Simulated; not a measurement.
All-electron atom: Rn IV in [Hg] 6p2.5 5f0.5 (fractional occupations, a model configuration).

Calculated with a radial shooting solver on a logarithmic mesh with Libxc functionals: scalar-relativistic Kohn-Sham, MS2 meta-GGA, spin-polarised, spherical densities, finite nucleus; open shells are filled with parallel spins first (spin-orbit coupling, left out, can overturn this in heavy ions); meta-GGA in the generalised Kohn-Sham scheme; Fermi nuclear charge, rms radius 5.6915 fm.

Energy parts (eV):
part                       energy
total                  -640673.02
kinetic                 734199.02
electron-nucleus      -1604425.79
Hartree                 240901.42
exchange-correlation    -11347.66

Orbitals (lengths in bohr, moments of r in powers of bohr; r(90%) holds 90 % of the orbital's charge):
| orbital | occ. | eigenvalue (eV) | <r^4> | r(90%) |
|---|---|---|---|---|
| 1s up | 1 | -98647.01 | 2.783e-07 | 0.0277 |
| 1s down | 1 | -98646.94 | 2.783e-07 | 0.0277 |
| 2s up | 1 | -18001.83 | 0.00003929 | 0.0985 |
| 2s down | 1 | -18001.82 | 0.00003929 | 0.0985 |
| 2p up | 3 | -15267.70 | 0.00003376 | 0.0947 |
| 2p down | 3 | -15267.65 | 0.00003376 | 0.0947 |
| 3s up | 1 | -4444.506 | 0.001395 | 0.239 |
| 3s down | 1 | -4444.442 | 0.001395 | 0.239 |
| 3p up | 3 | -3669.377 | 0.001598 | 0.248 |
| 3p down | 3 | -3669.307 | 0.001598 | 0.248 |
| 3d up | 5 | -2926.350 | 0.001230 | 0.233 |
| 3d down | 5 | -2926.289 | 0.001230 | 0.233 |
| 4s up | 1 | -1087.407 | 0.02941 | 0.510 |
| 4s down | 1 | -1087.345 | 0.02941 | 0.510 |
| 4p up | 3 | -833.0803 | 0.03990 | 0.551 |
| 4p down | 3 | -833.0205 | 0.03989 | 0.551 |
| 4d up | 5 | -553.0670 | 0.05212 | 0.591 |
| 4d down | 5 | -552.9846 | 0.05210 | 0.591 |
| 4f up | 7 | -248.8013 | 0.07192 | 0.639 |
| 4f down | 7 | -248.6812 | 0.07187 | 0.638 |
| 5s up | 1 | -233.8131 | 0.6221 | 1.09 |
| 5s down | 1 | -233.7611 | 0.6230 | 1.09 |
| 5p up | 3 | -160.1050 | 1.053 | 1.25 |
| 5p down | 3 | -160.0800 | 1.045 | 1.24 |
| 5d up | 5 | -77.9946 | 2.724 | 1.58 |
| 5d down | 5 | -77.5614 | 2.602 | 1.57 |
| 6s up | 1 | -52.0650 | 18.02 | 2.54 |
| 6s down | 1 | -49.5385 | 17.60 | 2.52 |
| 6p up | 2.5 | -35.9227 | 38.42 | 3.07 |
| 6p down | 0 | -33.1239 | 39.66 | 3.10 |
| 6d up | 0 | -19.2241 | 156.7 | 4.38 |
| 7s up | 0 | -18.6560 | 353.7 | 5.33 |
| 6d down | 0 | -16.9810 | 180.8 | 4.54 |
| 5f up | 0.5 | -15.5493 | 93.52 | 3.88 |
| 7p up | 0 | -14.1622 | 741.4 | 6.40 |
| 5f down | 0 | -13.4196 | 107.5 | 4.00 |

The highest occupied level is 5f up at -15.549 eV. The configuration is held as typed, so some empty levels lie below it. Spin moment in Bohr magnetons: 3. The spin density at the nucleus is -15.60 e/bohr^3 (1s -0.94, 2s 0.82, 3s 1.48, 4s 2.22, 5s 8.36, 6s -27.55).

Cost: the calculation behind this took 0.32 s (wall time) on one thread (processor not recorded).
